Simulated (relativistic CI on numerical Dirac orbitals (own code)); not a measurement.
One change at a time: Fl¹³⁺

Base calculation: Dirac-Coulomb-Breit CI, separate exchange-only KLI orbitals for each configuration, model QED (radiative potential, 1s self-energy scaled to tabulated hydrogen-like ionisation energies up to Z = 110 and extrapolated), unscaled Slater integrals.

Configurations in the expansion (outside the closed core [Xe] 4f14 5d10): 5f14 6s2 6p6 6d, 5f14 6s2 6p6 7s, 5f14 6s2 6p6 6f, 5f14 6s2 6p5 6d2, 5f14 6s2 6p6 7p, 5f14 6s2 6p6 6g, 5f14 6s2 6p6 5g, 5f14 6s2 6p5 6d 6f, 5f14 6s2 6p6 7d, 5f14 6s2 6p6 8s, 5f14 6s 6p6 6d2, 5f13 6s2 6p6 6d2, 5f14 6s2 6p5 6d 7s, 5f13 6s2 6p6 6d 5g. Double excitations out of closed p, d and f shells are left out; levels of such configurations are missing from the list, as are those of other unlisted configurations, and high levels can miss mixing partners.

Variants: (1) valence Slater integrals scaled by 0.9; (2) QED terms removed. Shifts of the energy above 5f14 6s2 6p6 6d 2D_3/2, in cm⁻¹, for the lowest level and the first level of each name with at least 55 % of one term (blank where a level changes its place among those of its configuration and J or its character, or is not in the variant):

```tsv
Level	Base	Δ(1)	Δ(2)
5f14 6s2 6p6 6d 2D_3/2	0	0	0
5f14 6s2 6p6 6d 2D_5/2	52975	+33	-95
5f14 6s2 6p6 7s 2S_1/2	240360	-611	-1594
5f14 6s2 6p6 7p 2P°_1/2	374001	+589	-537
5f14 6s2 6p5 6d2 4D°_1/2	443054	+2479	+798
5f14 6s2 6p5 6d2 4G°_9/2	500166	+1719	+717
5f14 6s2 6p5 6d2 2H°_11/2	512411	+791	+711
5f14 6s2 6p6 7p 2P°_3/2	534323	-190	-553
5f14 6s2 6p5 6d2 2G°_9/2	536202	-1521	+710
5f14 6s2 6p6 6f 2F°_7/2	545400	+2215	+201
5f14 6s2 6p5 6d2 4G°_11/2	555518	+1433	+628
5f14 6s2 6p5 6d2 2P°_1/2	575069	-1475	+611
5f14 6s2 6p5 6d2 2P°_3/2	609117	-3635	
5f14 6s2 6p6 5g 2G_7/2	671923	-171	+29
```

At this charge transitions that keep the count of f electrons are usually good to a few per cent. Terms inside the open d or f shell come out 10 to 20 % too wide with unscaled integrals. Levels and lines within the n = 5 or 6 shells can be off by up to 10 % or somewhat more, and those that change n by about 2 %, since core polarisation is missing. Levels that differ in their count of f electrons can be misplaced by several ten thousand cm⁻¹, since the correlation energy of f electrons is missing or only estimated; rates across such gaps can be off by orders of magnitude.

Ionisation energy from one configuration of each of the two ions, the ground ones as tabulated or assumed: base 213.315 eV.

LS names give the leading component of a level, which can be under half, so a name can repeat, a term be missing and a line seem to break the LS rules.

Time and hardware: 3 timed runs behind this needed 2.7 to 3.1 s of wall time each, on one thread of Arm Neoverse N1. The hosts were shared with other jobs, which can slow a run.
